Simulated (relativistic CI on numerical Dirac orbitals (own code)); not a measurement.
A reference radial Dirac CI calculation of At³⁸⁺ gave the lowest total energy -22033.17658 Ha in 10 SCF steps, from this input:

```
atom At  Z=85  charge=38  electrons=47
nucleus A=210  rms_radius_fm=5.5391
hamiltonian dirac-coulomb  breit=on  qed=on  c_scale=1
orbitals kli  potential=per-configuration
slater_scale 1
correlation none
mixing on
grid step=0.0125 r_max=3.8
scf mixing=0.4 start=green max_iterations=150 tolerance=2e-08 node_fill=0.05
configurations
  [Kr] 4d10 4f
end
```

One setting was then changed, and the output read:

```
SCF 1: [Kr] 4d10 4f
 iter      energy (Ha)   residual   last orbital (Ha)
    1    -21777.501560   7.70e+00   -108.99367
    2    -21995.210712   4.17e+00    -83.35927
    3    -22079.892315   2.52e-01    -59.60413
    4    -22080.272199   1.64e-01    -60.46069
    5    -22080.381963   5.67e-03    -59.54581
    6    -22080.382096   1.29e-03    -59.52748
    7    -22080.382107   1.05e-04    -59.51837
    8    -22080.382111   3.08e-06    -59.51904
    9    -22080.382111   1.43e-06    -59.51903
   10    -22080.382111   6.41e-09    -59.51902
orbital energies (Ha): 3d5/2 -158.8483  4s -89.5645  4p1/2 -84.7400  4p3/2 -78.3386  4d3/2 -70.6165  4d5/2 -69.3145  4f5/2 -59.8944  4f7/2 -59.5190
configuration averages (Ha): Dirac-Coulomb, Breit, QED
  4f                          -22080.382111   27.891730   19.510058
levels: no., configuration, term, J, E (cm-1), weight
   1 4f                     2F*  5/2              0.0  1.00
   2 4f                     2F*  7/2          75434.3  1.00
lowest total energy -22033.176725 Ha
end: converged
```

Question: Which setting was changed?
A. charge
B. grid step
C. QED terms
D. configuration list

Answer: B. The grid step 0.008.
